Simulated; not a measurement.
Calculated with an electronic-structure code (gas phase, PBE0-D4/def2-TZVP geometries, no zero-point term in ΔE). CCSD(T)/CBS is the MP2 limit (def2-TZVPP, def2-QZVPP) plus CCSD(T) − MP2 in def2-TZVPP, frozen cores. This one scheme is used for every species. DFT in def2-TZVPP. B3LYP here is the variant with VWN-RPA as its local correlation; programs differ in this.

Consider the substitution at a C–Al bond: `[AlH2][CH]1O[SiH2]1` + H–F → `FC1O[SiH2]1` + `[AlH3]`.

```json
{"level": "LDA (SPW92)", "ΔE (kJ/mol)": "61.6"}
{"level": "revPBE-D4", "ΔE (kJ/mol)": "68.5"}
{"level": "BLYP-D4", "ΔE (kJ/mol)": "63.6"}
{"level": "B3LYP-D4", "ΔE (kJ/mol)": "65.7"}
{"level": "MP2/def2-SVP", "ΔE (kJ/mol)": "57.8"}
{"level": "MP2/def2-TZVPP", "ΔE (kJ/mol)": "88.2"}
{"level": "CCSD/def2-TZVPP", "ΔE (kJ/mol)": "73.3"}
{"level": "HF/def2-QZVPP", "ΔE (kJ/mol)": "48.4"}
```

Problem. What does CCSD(T)/CBS give? (Best estimate.)

Solution. The calculation gave: +83.1 kJ/mol. The listed levels differ from it by -21.5, -14.6, -19.5, -17.4, -25.3, 5.1, -9.8, -34.7 kJ/mol.

Largest T1 diagnostic among the species: 0.015.

The D4 term adds +7.1 kJ/mol with B3LYP and +3.9 kJ/mol with PBE0; it sums over pairs of atoms, weighted by their polarisabilities, and B3LYP, whose exchange is more repulsive, gets the larger term. In def2-TZVPP, CCSD(T) changes the Hartree–Fock value by +28.5 kJ/mol (the triples alone add +3.2 kJ/mol) and MP2 changes it by +40.3 kJ/mol. Leaving LDA and LC-ωPBE aside and taking each functional with its dispersion term where it has one, the values, not all of them listed here, spread over 18.4 kJ/mol, from B97M-V to PBE-QIDH.

CCSD(T)/CBS has its own doubt, a few kJ/mol and more with outer-core shells, so smaller differences from it don't rank the levels.

Wall-clock times of runs on species here (2 to 9 atoms): BLYP-D4/def2-TZVPP single point (4 runs), 0.15 to 2.8 s each; revPBE-D4/def2-TZVPP single point (4 runs), 0.15 to 2.8 s each; B3LYP-D4/def2-TZVPP single point (4 runs), 0.25 to 6 s each; LC-wPBE/def2-TZVPP single point (2 runs), 2.2 to 3.6 s each; MP2/def2-QZVPP single point (2 runs), 13 to 23 s each; PBE0-D4/def2-TZVP vibrational analysis (4 runs), 1.2 s to 2.5 min each. They ran on 2 threads of Arm Neoverse V1 (where recorded). Some hosts were shared with other jobs. The program was a development build.
